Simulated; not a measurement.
Isolated molecules relaxed with PBE0-D4/def2-TZVP; ΔE leaves out vibrations. CCSD(T)/CBS is the MP2 limit (def2-TZVPP, def2-QZVPP) plus CCSD(T) − MP2 in def2-TZVPP, frozen cores. This one scheme is used for every species. Functionals use def2-TZVPP. B3LYP here is the variant with VWN-RPA as its local correlation; programs differ in this. HSE06 is defined as in plane-wave codes. For Ge, Se outer-core shells are correlated without core-valence functions, which leaves a few kJ/mol of doubt a bond. Scalar relativity is left out up to krypton. Each species was taken in one conformer, which may not be the lowest.

Reaction (ligand exchange at a Ge–N bond): `O=C=[N][Ge]([Cl])([Cl])[Cl]` + H₂Se → `[Cl][Ge]([Cl])([Cl])[SeH]` + `N=C=O`

```
             level  ΔE (kcal/mol)  difference from CCSD(T)/CBS
            PBE-D4           -8.2                         -3.4
            B97M-V           -4.0                          0.8
        r2SCANh-D4           -5.7                         -0.9
           ωB97M-V           -4.9                         -0.1
            revPBE           -7.9                         -3.1
            r2SCAN           -6.1                         -1.3
             B3LYP           -5.8                         -1.0
             HSE06           -6.6                         -1.8
         CAM-B3LYP           -3.9                          0.9
      MP2/def2-SVP           -0.8                          4.0
  CCSD(T)/def2-SVP           -0.5                          4.3
    MP2/def2-TZVPP           -3.7                          1.1
SCS-MP2/def2-TZVPP           -2.7                          2.1
     HF/def2-QZVPP           -0.2                          4.6
    MP2/def2-QZVPP           -4.8                          0.0
SCS-MP2/def2-QZVPP           -3.6                          1.2
       CCSD(T)/CBS           -4.8                            0
```

Largest T1 diagnostic among the species: 0.018.

From PBE to PBE0 (25 % exact exchange), in def2-TZVPP and without D4, ΔE moves by +1.5 kcal/mol. Leaving LDA and LC-ωPBE aside and taking each functional with its dispersion term where it has one, the values, not all of them listed here, spread over 4.2 kcal/mol, from PBE-D4 to ωB97X-V. At CCSD(T), def2-SVP lies +4.3 kcal/mol from the extrapolated value and def2-TZVPP +1.9 kcal/mol.

CCSD(T)/CBS has its own doubt, a few kJ/mol and more with outer-core shells, so smaller differences from it don't rank the levels.

Wall-clock times of runs on species here (3 to 7 atoms): PBE-D4/def2-TZVPP single point (4 runs), 0.8 to 3.6 s each on 2 to 4 threads; LC-wPBE/def2-TZVPP single point (3 runs), 0.72 to 4.1 s each on 2 to 4 threads; B97M-V/def2-TZVPP single point (4 runs), 2.3 to 12 s each on 2 to 4 threads; wB97M-V/def2-TZVPP single point (4 runs), 1.8 to 20 s each on 2 to 4 threads; MP2/def2-QZVPP single point (2 runs), 20 to 33 s each on 4 threads; CCSD(T)/def2-TZVPP single point (4 runs), 1.4 s to 8.4 min each on 2 to 4 threads. They ran on AMD EPYC 7R13 or Arm Neoverse V2 (where recorded). Some hosts were shared, and the program was a development build.
